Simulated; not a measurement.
Sm2+, 60 electrons, occupied as [Xe] 4f6. Method: scalar-relativistic Kohn-Sham, r2SCAN, spin-polarised, spherical densities, finite nucleus; open shells are filled with parallel spins first (spin-orbit coupling, left out, can overturn this in heavy ions); meta-GGA in the generalised Kohn-Sham scheme; Fermi nuclear charge, rms radius 5.0819 fm; computed with a radial shooting solver on a logarithmic mesh with Libxc functionals.

Normalised radial functions P(r) = r R(r), r in bohr:

```
   r/bohr * 4f up, o 6s up (the largest magnitude, 1.02, reaches the edge; | marks zero, & curves that meet)
 0.002339                             *o
 0.002723                             *o
  0.00317                             *o
  0.00369                             *o
 0.004262                             *o
 0.004961                             *o
 0.005776                             *o
 0.006724                             *o
 0.007828                             * o
 0.009113                             * o
  0.01061                             * o
  0.01235                             * o
  0.01438                             *o
  0.01674                             *o
  0.01949                             *o
  0.02268                             *o
  0.02641                             &
  0.03074                             &
  0.03579                            o*
  0.04167                           o *
  0.04851                           o *
  0.05647                           o *
  0.06574                           o *
  0.07653                           o |*
  0.08909                           o |*
   0.1029                            o| *
   0.1198                             |o *
   0.1394                             | o *
   0.1623                             |  o *
    0.189                             |   o   *
     0.22                             |  o      *
   0.2561                             | o          *
   0.2982                            o|               *
   0.3471                          o  |                   *
   0.4041                        o    |                      *
   0.4704                        o    |                        *
   0.5477                         o   |                          *
   0.6376                            o|                          *
   0.7422                             |  o                      *
   0.8641                             |     o                 *
    1.006                             |       o             *
    1.171                             |       o          *
    1.363                             |     o         *
    1.587                             | o          *
    1.848                         o   |         *
    2.151                    o        |      *
    2.484                o            |    *
    2.892             o               |   *
    3.367             o               | *
    3.919              o              |*
    4.563                 o           |*
    5.312                     o       *
    6.184                        o    *
    7.199                          o  *
    8.381                            o*
    9.756                             &
    11.36                             &
```

4f up: eigenvalue -17.011 eV, 0 radial nodes, <r> = 0.967 bohr, 90 % of the charge inside 1.68 bohr. 6s up (empty): eigenvalue -13.005 eV, 5 radial nodes at r = 0.0278, 0.110, 0.286, 0.667, 1.66 bohr, <r> = 3.59 bohr, 90 % of the charge inside 5.15 bohr.

Run time: the calculation behind this took 0.33 s of wall time on one thread (processor not recorded).
